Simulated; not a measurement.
Bond length: PBE against B3LYP (VWN5) for 8 species with O–Si bonds (Å; each level at its own relaxed geometries; where no basis is named, def2-TZVP; DFT functionals carry a dispersion term only where D3 is named).

```csv
species,quantity,PBE,B3LYP (VWN5),PBE − B3LYP (VWN5)
"C2H10OSi2 (SMILES C[SiH2][Si@@H](C)O), singlet",mean O–Si bond,1.681,1.668,+0.013
"H8O2Si3 (SMILES O[SiH2][Si@H](O)[SiH3]), singlet",mean O–Si bond,1.680,1.667,+0.013
"Cl2H2O2Si2 (SMILES Cl[Si]1(Cl)O[SiH2]O1), singlet",mean O–Si bond,1.688,1.674,+0.014
"H8O3Si3 (SMILES O[SiH2][Si@H](O)O[SiH3]), singlet",mean O–Si bond,1.665,1.650,+0.015
"CH8OSi2 (SMILES CO[SiH2][SiH3]), singlet",mean O–Si bond,1.667,1.652,+0.015
"F2H4OSi2 (SMILES F[SiH2]O[SiH2]F), singlet",mean O–Si bond,1.639,1.625,+0.015
"ClH5OSi2 (SMILES [SiH3]O[SiH2]Cl), singlet",mean O–Si bond,1.649,1.633,+0.016
"SiOCl2, singlet",mean O–Si bond,1.526,1.511,+0.016
```

Over these rows PBE lies above B3LYP (VWN5) in 8 and below it in 0. Mean signed difference +0.015 Å (median +0.015), mean absolute 0.015 Å. Range: +0.013 (C2H10OSi2 (SMILES C[SiH2][Si@@H](C)O), singlet) to +0.016 (ClH5OSi2 (SMILES [SiH3]O[SiH2]Cl), singlet); nearest: C2H10OSi2 (SMILES C[SiH2][Si@@H](C)O), singlet; H8O2Si3 (SMILES O[SiH2][Si@H](O)[SiH3]), singlet.

B3LYP (VWN5) is itself an approximate functional, so these are differences between two approximations. How the rows were picked: each rests on the lowest structure that B3LYP (VWN5) found for a species, here main-group singlets alone whose bonds of this kind lie within 0.06 Å of each other, and only if it has the bonds drawn (isomer and cluster sets apart). 19 such values of this class stand on points that pass the checks (modes over 15 cm⁻¹, clear bonding, no singlet with degenerate open orbitals and, where defined, T1 under 0.022 for singlets or 0.03 for open shells and <S²> within 0.1 of the pure value); species with a large T1 in CCSD(T) are not taken. For 19 of them PBE reaches like points (same bonds, angles within 12°, torsions within 30°, angle sums at three-coordinate atoms within 8°) that pass too. These 8, one a species, are a random draw from those not tabulated elsewhere. Differences are taken before rounding.
